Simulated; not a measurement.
```yaml
crystal:
  periodic: [false, false, false]
  atoms:
    - {symbol: Cr, position_ang: [-0.371205, -0.369663, 0.372063]}
    - {symbol: O, position_ang: [-0.426610, -0.331595, 2.334718]}
    - {symbol: C, position_ang: [0.596266, -0.340339, 3.096356]}
    - {symbol: C, position_ang: [1.948627, -0.351049, 2.717520]}
    - {symbol: C, position_ang: [2.377985, -0.354460, 1.367873]}
    - {symbol: C, position_ang: [3.852846, -0.348544, 1.040248]}
    - {symbol: O, position_ang: [1.592726, -0.361607, 0.357828]}
    - {symbol: H, position_ang: [0.372796, -0.333850, 4.189765]}
    - {symbol: H, position_ang: [2.704128, -0.351381, 3.514834]}
    - {symbol: H, position_ang: [4.095248, -1.240296, 0.426418]}
    - {symbol: H, position_ang: [4.490181, -0.339675, 1.943169]}
    - {symbol: H, position_ang: [4.084758, 0.538704, 0.415978]}
    - {symbol: O, position_ang: [-2.333707, -0.429371, 0.338167]}
    - {symbol: C, position_ang: [-3.097769, 0.591743, 0.344462]}
    - {symbol: C, position_ang: [-2.722090, 1.945010, 0.349053]}
    - {symbol: C, position_ang: [-1.373409, 2.377407, 0.353490]}
    - {symbol: C, position_ang: [-1.049187, 3.853049, 0.348904]}
    - {symbol: O, position_ang: [-0.361642, 1.594378, 0.362461]}
    - {symbol: H, position_ang: [-4.190633, 0.365616, 0.347989]}
    - {symbol: H, position_ang: [-3.521130, 2.698684, 0.349113]}
    - {symbol: H, position_ang: [-0.462406, 4.102189, 1.257017]}
    - {symbol: H, position_ang: [-1.953044, 4.488028, 0.311527]}
    - {symbol: H, position_ang: [-0.399818, 4.081462, -0.520891]}
    - {symbol: O, position_ang: [-0.332463, -2.331915, 0.434427]}
    - {symbol: C, position_ang: [-0.338946, -3.097276, -0.585673]}
    - {symbol: C, position_ang: [-0.347980, -2.723303, -1.939376]}
    - {symbol: C, position_ang: [-0.357263, -1.375207, -2.373589]}
    - {symbol: C, position_ang: [-0.355604, -1.053072, -3.849687]}
    - {symbol: O, position_ang: [-0.367708, -0.362298, -1.592068]}
    - {symbol: H, position_ang: [-0.338115, -4.189828, -0.358091]}
    - {symbol: H, position_ang: [-0.347466, -3.523307, -2.692019]}
    - {symbol: H, position_ang: [-1.256573, -0.454037, -4.095188]}
    - {symbol: H, position_ang: [-0.332831, -1.958135, -4.483639]}
    - {symbol: H, position_ang: [0.522061, -0.416062, -4.083180]}
basis:
  gaussian: {orbitals: cc-pVDZ}
magnetization: {spin_polarized: true, initial_magnetization: 3}
hamiltonian: {xc: {name: HF}}
correlation: {method: mp2}
```

```sh
$ dft run in.yaml --threads 2 --pin off --events-out ev --progress --plain --max-ram 22528MiB --backend cuda --devices 0, --max-vram 18GiB
```

Shortened log:

```
Functional definition: HF
3462 factors; integrals over basis functions are off by at most 1.3e-3 eV
mean field evaluation 1: about -53204.3748 eV, gradient 5.7e1 eV
mean field evaluation 2: about -53204.9905 eV, gradient 5.7e1 eV
mean field evaluation 4: about -53222.9484 eV, gradient 9.6e0 eV
mean field evaluation 8: about -53223.7201 eV, gradient 8.6e-1 eV
mean field evaluation 16: about -53223.7277 eV, gradient 1.3e-5 eV
mean field evaluation 32: about -53223.7110 eV, gradient 5.4e-1 eV
mean field -53223.72774607 eV, -1955.9359183298 hartree, gradient 3.0e-6 eV, S^2 3.761952; 6 other end points of the search recorded, 0 dependent functions left out
23 core orbitals not correlated: weight in the atoms' cores, before any rotation towards them, 1.000 or more for the frozen orbitals, at most 0.000 for the correlated occupied ones
reference -53223.72774607 eV, -1955.9359183298 hartree; 58, 55 occupied and 289, 292 virtual orbitals, 3462 factors
second order -81.72756886 eV of doubles, -0.00000000 eV of singles
Total energy: -53305.45531493 eV, -1958.9393510884 hartree
```

Hardware: 2 threads of AMD EPYC 7R13 on a shared host and a share (18 GiB) of an NVIDIA H100 80GB HBM3. Wall time 16 s.

Correlated methods freeze 23 core orbitals; core or outer-core shells of Cr are correlated, in sets that lack core-valence functions.
